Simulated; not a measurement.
Effect of the nuclear size on neutral darmstadtium, [Rn] 5f14 6d9 7s1. All-electron calculation, Dirac Kohn-Sham, exchange-only LDA, spin-unpolarised, spherical densities, finite nucleus; open shells fill j = l - 1/2 first; Fermi nuclear charge, rms radius 6.05 fm. Program: a radial shooting solver on a logarithmic mesh with Libxc functionals. The rms radius is varied about that value; shifts are against it.

rms radius (fm)  total energy shift (eV)  density at nucleus (e/bohr^3)  1s1/2 shift (meV)  2s1/2 shift (meV)  6s1/2 shift (meV)  6p1/2 shift (meV)  7s1/2 shift (meV)  6d5/2 shift (meV)  7p1/2 (empty) shift (meV)
5.2109                              -574                      3.313e+07            -206000             -43000               -207              -27.6              -20.8               3.76                     -0.617
5.5983                              -311                       3.11e+07            -112000             -23300               -112              -15.0              -11.2               2.04                     -0.335
6.0522                                 0                      2.903e+07              0.000              0.000              0.000              0.000              0.000              0.000                      0.000
6.4456                               272                      2.746e+07              97900              20300               97.7               13.1               9.81              -1.78                      0.295
7.1113                               736                      2.517e+07             265000              55000                264               35.7               26.5              -4.83                      0.804

Slopes of the eigenvalues against <r^2> in GHz/fm^2, as finite differences over the two radii next to the reference (eigenvalue slopes, not the field-shift constants of lines): 1s1/2 4970000, 2s1/2 1030000, 6s1/2 4970, 6p1/2 666, 7s1/2 499, 6d5/2 -90.5, 7p1/2 (empty) 14.9.

Run times: 5 timed runs behind this needed 0.24 s of wall time each, on one thread (processor not recorded).
